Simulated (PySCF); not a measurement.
C9H9N.
SMILES: `c1ccnc(c1)/C=C/C=C`

Jobs on this species (19 atoms, 70 electrons) with PySCF (density fitting). Hardware of each: one thread, Arm Neoverse V2, on a shared host. Times come from a shared host and carry two figures at best.

Problem. Rank these jobs by wall time, shortest first.
A. PBE0-D3(BJ)/def2-SVP, grid level 1; geometry optimisation from a GFN2-xTB start; 185 basis functions
B. wB97X-D/pcSseg-1; shieldings, ring-centre shieldings; 215 basis functions
C. CAM-B3LYP/def2-SVPD; 10 singlets by full TDDFT, 4 Tamm–Dancoff triplets, polarisability, ΔSCF ions; 272 basis functions

Solution. B (46 s), A (76 s), C (4.0 min).

All jobs:

| level and settings | work | basis functions | SCF cycles | wall time |
| --- | --- | --- | --- | --- |
| PBE0/pcSseg-1 | shieldings, ring-centre shieldings, charges and field gradients | 215 | 14 | 36 s |
| wB97X-D/pcSseg-1 | shieldings, ring-centre shieldings | 215 | 14 | 46 s |
| PBE0-D3(BJ)/def2-SVP, grid level 1 | geometry optimisation from a GFN2-xTB start | 185 | 35 | 76 s |
| CAM-B3LYP/def2-SVPD | 10 singlets by full TDDFT, 4 Tamm–Dancoff triplets, polarisability, ΔSCF ions | 272 | 13 | 4.0 min |

Problem. What do all jobs in the table cost together?

Solution. About 6.6 min; the longest takes about 60 % of that, and about 6.7 times as long as the shortest.
